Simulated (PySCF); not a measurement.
How methods differ on the electron affinity of Ra

Ra⁻ [Rn] 6d1 7s2 (2D) → Ra [Rn] 7s2 (1S), as a difference of total energies. Computed with PySCF 2.14 in aug-cc-pwCVTZ-X2C (12s11p9d5f, 125 functions), with scalar relativity by spin-free X2C-1e. Correlated levels: valence: [Rn] frozen. The calculations carry no spin-orbit coupling.

| method | electron affinity (eV) |
| --- | --- |
| UHF | -0.694 |
| MP2 (valence) | -0.628 |
| SCS-MP2 (valence) | -0.637 |
| CCSD (valence) | -0.550 |
| CCSD(T) (valence) | -0.516 |

The configuration of this anion was assumed by filling the next shell in order. It is not the known or likely ground configuration (Ca⁻, Sr⁻ and Ba⁻, for instance, bind a p electron), so these values are not the electron affinity of the element.

A negative affinity means that the anion lies above the atom at that level of theory.

The coupled-cluster amplitudes are large for Ra⁻ (T1 above 0.03 or a double amplitude above 0.15), so a single reference is strained.
